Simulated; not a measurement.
Results of a calculation; reference values are marked as such.
Task: Isoelectronic series with 35 electrons, all held in the configuration [Ar] 3d10 4s2 4p5, which need not be the ground one along the series. Level of theory: scalar-relativistic Kohn-Sham, PBE, spin-polarised, spherical densities, point nucleus; open shells are filled with parallel spins first (spin-orbit coupling, left out, can overturn this in heavy ions) (a radial shooting solver on a logarithmic mesh with Libxc functionals). Total energies (hartree) and orbital eigenvalues (hartree):

ion,E (hartree),4p down,4p up,4s down
Br,-2606.41965,-0.27387,-0.30150,-0.72429
Zr5+,-3592.74099,-3.25523,-3.30218,-4.11546
Sn15+,-6095.34310,-14.59945,-14.67760,-16.41730
Cs20+,-7619.8575,-22.79101,-22.88394,-25.20526
Nd25+,-9333.8767,-32.65504,-32.76261,-35.78361
Tb30+,-11244.3162,-44.20611,-44.32829,-48.20497
Yb35+,-13359.3977,-57.46654,-57.60338,-62.53898
Re40+,-15688.9116,-72.46454,-72.61614,-78.87317
Hg45+,-18244.5869,-89.23341,-89.39991,-97.31577
At50+,-21040.6135,-107.8112,-107.9928,-118.0005
Th55+,-24094.3951,-128.2409,-128.4377,-141.0936
Am60+,-27427.6676,-150.5700,-150.7824,-166.8050
Fm65+,-31068.2287,-174.8510,-175.0793,-195.4042
Db70+,-35052.7452,-201.1414,-201.3859,-227.2478
Ds75+,-39431.6109,-229.5030,-229.7644,-262.8241

Estimate the row of Rh10+.

Result: E (hartree) -4754.54830; 4p down -8.07851; 4p up -8.14152; 4s down -9.38700.

Cost: 16 timed runs behind this took 0.18 to 0.23 s of wall time each (median 0.22 s), on one thread (processor not recorded).
